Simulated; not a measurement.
Cs2+, configuration [Kr] 4d8 5s2 5p5 5d2 (not the ground configuration).

Calculated with a radial shooting solver on a logarithmic mesh with Libxc functionals: Dirac Kohn-Sham, PBEsol, spin-unpolarised, spherical densities, finite nucleus; open shells fill j = l - 1/2 first; Fermi nuclear charge, rms radius 4.8041 fm.

Energy parts (eV):
| part | energy |
|---|---|
| total | -211692.10 |
| kinetic | 225431.83 |
| electron-nucleus | -512899.61 |
| Hartree | 80883.06 |
| exchange-correlation | -5107.38 |

Orbitals (lengths in bohr, moments of r in powers of bohr; r(max) is where P^2 peaks):
orbital,occ.,eigenvalue (eV),r(max),<r^4>
1s1/2,2,-35796.13,0.01679,2.249e-06
2s1/2,2,-5651.984,0.09506,0.0003772
2p1/2,2,-5320.812,0.07271,0.0002393
2p3/2,4,-4968.821,0.07769,0.0002914
3s1/2,2,-1209.322,0.2728,0.01584
3p1/2,2,-1070.979,0.2592,0.01494
3p3/2,4,-1003.434,0.2702,0.01736
3d3/2,4,-760.2549,0.2184,0.01373
3d5/2,6,-745.8952,0.2215,0.01439
4s1/2,2,-259.0443,0.6399,0.4135
4p1/2,2,-208.8964,0.6525,0.4919
4p3/2,4,-194.6093,0.6760,0.5671
4d3/2,4,-112.4427,0.7054,0.9027
4d5/2,4,-109.9783,0.7131,0.9440
4f5/2,0,-20.3125,0.7894,6.904
4f7/2,0,-20.0822,0.7936,7.103
5s1/2,2,-50.9436,1.463,12.01
5p1/2,2,-36.8965,1.595,19.10
5p3/2,3,-34.5929,1.655,22.22
5d3/2,2,-15.7605,2.138,88.11
5d5/2,0,-15.5179,2.163,92.31
6s1/2,0,-13.5680,3.446,354.6

The highest occupied level is 5d3/2 at -15.760 eV. The configuration is held as typed, so some empty levels lie below it. The electron density at the nucleus is 2.959e+05 e/bohr^3. The density falls to 0.001 e/bohr^3 at r = 4.13 bohr.

The calculation behind this needed 0.13 s of wall time on one thread (processor not recorded).
